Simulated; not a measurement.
Reactions of `CC=C(O)Br`.

Gas-phase electronic energies from the program, PBE0-D4/def2-TZVP geometries. CCSD(T)/CBS is the MP2 limit (def2-TZVPP, def2-QZVPP) plus CCSD(T) − MP2 in def2-TZVPP, frozen cores. This one scheme is used for every species. Double bonds are as drawn, so ΔE can hold a change between cis and trans. Triplets are unrestricted, without spin–orbit coupling. For Br outer-core shells are correlated without core-valence functions, which leaves a few kJ/mol of doubt a bond. Scalar relativity is left out up to krypton. Each species was taken in one conformer, which may not be the lowest.

(1) Order these by ΔE at CCSD(T)/CBS, lowest first. (Best estimate.)
A. `C/C=C(\O)Br` + CH₄ → `C/C=C(\C)Br` + H₂O
B. `C/C=C(\O)Br` + H₂ → `C=C(O)Br` + CH₄
C. `C/C=C(\O)Br` → `C/C(O)=C/Br`
D. `C/C=C(\O)Br` → `[CH2]` (triplet) + `C=C(O)Br`

Largest T1 diagnostic: 0.011, for `[CH2]` (triplet).

## Answers

(1) B (-0.55 eV), A (-0.35 eV), C (-0.26 eV), D (+4.66 eV).

Wall times of runs on species here: CCSD(T)/def2-TZVPP single point (8 runs), 0.1 s to 6.3 min each. They ran on 2 to 4 threads of various AMD EPYC and Arm Neoverse processors (where recorded). Some shared hosts; development build.
